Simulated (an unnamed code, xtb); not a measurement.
## Two structures of H7NSiSn

We compare X, a singlet given by its coordinates, with Y, `N[SiH2][SnH3]`, a singlet. Both are isolated molecules in the gas phase, relaxed with B3LYP-D3(BJ)/def2-SVP; the shapes shown needn't be the lowest conformers.

X (Å):

```xyz
10

N     0.2184    0.1455    1.6256
Si    1.6785    0.5127    0.6393
Sn   -1.8526    0.2730    0.3055
H    -1.4574   -1.4262   -0.1296
H     0.1068    0.7638    2.4314
H     2.9018    0.3742    1.4884
H    -0.7748    0.8799   -1.0010
H     1.5543    1.9183    0.1878
H     0.2069   -0.8127    1.9818
H     1.7234   -0.4671   -0.4684
```

Close contacts (Å): N1–Si2 1.80, N1–Sn3 2.46, N1–H5 1.02, N1–H9 1.02, Si2–H6 1.50, Si2–H8 1.48, Si2–H10 1.48, Sn3–H4 1.80, Sn3–H7 1.80.

Y (Å):

```xyz
10

N    -1.1194    2.0730   -0.3693
Si   -1.2563    0.7500    0.7569
Sn    0.8075    0.4584    2.3164
H    -0.4357    2.0007   -1.1183
H    -1.1299    3.0218   -0.0039
H    -1.4380   -0.5054   -0.0284
H    -2.4604    0.9892    1.6046
H     2.2402    0.2002    1.3869
H     1.0805    1.8937    3.2376
H     0.6821   -0.8493    3.4346
```

Energies in hartree; the thermal terms are from B3LYP-D3(BJ)/def2-SVP harmonic frequencies (ideal gas, rigid rotor, one conformer each, 298.15 K, 1 atm) and include the zero-point energy:

```
                               X           Y
E, CCSD(T)/def2-TZVP  −561.561534  −561.565997
   zero-point energy     0.064735     0.062425
        H(298 K) − E     0.072373     0.070671
        G(298 K) − E     0.033014     0.030333
```

Work out ΔE, ΔE₀, ΔH and ΔG for X → Y in kJ/mol (1 Eh = 2625.50 kJ/mol) and the equilibrium ratio [Y]/[X].

1. ΔE = −561.565997 − (−561.561534) = −0.004463 Eh = −11.72 kJ/mol.
2. ΔE₀ = ΔE + ΔZPE = −0.004463 + (−0.002310) Eh = −17.78 kJ/mol.
3. ΔH = ΔE + (−0.001702) Eh = −16.19 kJ/mol.
4. ΔG = ΔE + (−0.002681) Eh = −18.76 kJ/mol, so ΔS = (ΔH − ΔG)/T = +8.6 J/(mol K).
5. kT = 0.9442 mEh, so K = [Y]/[X] = exp(−ΔG/kT) = exp(+7.57) ≈ 1.9 × 10^3.

Structure Y is favoured at this temperature. An error of 4 kJ/mol in ΔG would change K by a factor of 5. r2SCAN-D4/def2-SVP found them nearly level. GFN2-xTB, B3LYP-D3(BJ)/def2-SVP gave ΔE the other sign. Mirror images and further conformers aren't counted.

Other levels gave ΔE = +79.3 (GFN2-xTB); −180.8 (HF/STO-3G, GFN2-xTB geometries); +0.1 (r2SCAN-D4/def2-SVP, GFN2-xTB geometries); +14.9 (B3LYP-D3(BJ)/def2-SVP); −13.0 (HF/def2-TZVP); −8.6 (MP2/def2-TZVP) kJ/mol. The correlated steps freeze 10 core orbitals; the filled d shell of Sn is correlated, in a basis made for valence electrons. Atoms past krypton carry core potentials in the def2 sets, without spin–orbit terms. Programs: unnamed code, xtb 6.7.1.

Wall time of the runs with 10 atoms in the input: unnamed code (10 runs), 0.63 s to 2.6 min each. They ran on 2 threads of Intel Xeon Platinum 8375C (Ice Lake). Each time covers all that its run computed. The hosts were shared, and the unnamed code was a development build.
